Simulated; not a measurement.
A set of 12 reactions (hydrogenolysis), with CCSD(T)/CBS values in kJ/mol:

```csv
reaction,ΔE
`FC/C=C/[SiH3]` + H₂ → `C=CCF` + SiH₄,-18.1
`[NH2][Zn][AlH][F]` + H₂ → `[F][AlH2]` + `[NH2][ZnH]`,18.3
`[GeH3][SiH2][SiH2][SiH2][GeH2][GeH3]` + H₂ → `[SiH3][SiH2][SiH2][GeH3]` + `[GeH3][GeH3]`,17.8
`C#COC(C)O` + H₂ → `C#COCC` + H₂O,-68.2
`CC(=S)[SiH2]O` + H₂ → `CC([SiH3])=S` + H₂O,81.5
`[NH2][SnH]([OH])[SH]` + H₂ → `[OH][SnH2][SH]` + NH₃,-13.3
`B[SiH](F)Br` + H₂ → `B[SiH2]F` + HBr,82.7
`FC([SiH3])(Cl)Br` + H₂ → `[SiH3]C(Cl)Br` + H–F,-114.9
`B[SiH](F)Br` + H₂ → `B[SiH2]Br` + H–F,111.9
`CC(S)=[Se]` + H₂ → `SC=[Se]` + CH₄,-51.7
`O[SiH](O)/C=C\[SiH2]F` + H₂ → `O[SiH](O)/C=C/[SiH3]` + H–F,118.3
`C[SiH2][SiH2]Cl` + H₂ → `C[SiH3]` + `[SiH3]Cl`,-18.4
```

Computed with an electronic-structure code on PBE0-D4/def2-TZVP structures; ΔE is electronic, products minus reactants. CCSD(T)/CBS is the MP2 limit (def2-TZVPP, def2-QZVPP) plus CCSD(T) − MP2 in def2-TZVPP, frozen cores. Small cases extrapolate CCSD(T) itself. Double bonds are as drawn, so ΔE can hold a change between cis and trans. DFT in def2-TZVPP. B3LYP here is the variant with VWN-RPA as its local correlation; programs differ in this. Elements past krypton have def2 core potentials. For Br, Ge, Se, Sn outer-core shells are correlated without core-valence functions, which leaves a few kJ/mol of doubt a bond. Scalar relativity is left out up to krypton. Each species was taken in one conformer, which may not be the lowest. Close contacts that the SMILES don't draw, and that count in the energies: Br···B 2.66 Å in `B[SiH](F)Br`.

(1) Give the mean, mean absolute and largest difference (level minus CCSD(T)/CBS, kJ/mol) for: PBE-D4, B3LYP-D4, ωB97X-V, B2PLYP, PBE, PBE0, HF/def2-TZVPP, CCSD/def2-TZVPP, CCSD(T)/def2-TZVPP, HF/def2-QZVPP, SCS-MP2/def2-QZVPP, HF/CBS(def2), MP2/CBS(def2), CCSD/CBS(def2). (An estimate is asked.)

The largest T1 diagnostic in the set is 0.017, for `SC=[Se]` (customary mark 0.02).

CCSD(T)/CBS is a level of theory with its own doubt, and the functionals carry their triple-zeta basis error, so these figures describe this set and don't rank the functionals.

Answers

(1) The calculation gave: 
```csv
level,mean,mean absolute,largest
PBE-D4,6.9,8.3,23.6
B3LYP-D4,1.7,4.6,16.2
ωB97X-V,-0.6,5.6,15.4
B2PLYP,-3.7,6.7,-18.5
PBE,1.3,8.3,21.5
PBE0,-3.8,5.8,-14.4
HF/def2-TZVPP,-22.4,22.4,-52.1
CCSD/def2-TZVPP,-7.5,7.6,-15.1
CCSD(T)/def2-TZVPP,-2.5,3.6,-6.9
HF/def2-QZVPP,-22.5,22.5,-54.5
SCS-MP2/def2-QZVPP,-2.1,3.3,-9.4
HF/CBS(def2),-22.5,22.5,-54.9
MP2/CBS(def2),4.4,5.6,12.6
CCSD/CBS(def2),-5.1,5.1,-8.5
```

Wall-clock times of runs on species here (2 to 20 atoms): PBE-D4/def2-TZVPP single point (33 runs), 0.1 to 63 s each on 2 to 8 threads, plus one NVIDIA H100 GPU for 3 of the runs; wB97X-V/def2-TZVPP single point (33 runs), 0.15 to 22 s each on 2 to 8 threads, plus one NVIDIA H100 GPU for 3 of the runs; CCSD(T)/def2-TZVPP single point (31 runs), 0.1 s to 4.5 min each on 2 to 8 threads, plus one NVIDIA H100 GPU for 6 of the runs; PBE0-D4/def2-TZVP vibrational analysis (26 runs), 0.15 s to 7.8 min each on 2 to 8 threads. They ran on various AMD EPYC, Arm Neoverse and Intel Xeon processors (where recorded). Some hosts and some GPUs were shared, and the program was a development build.
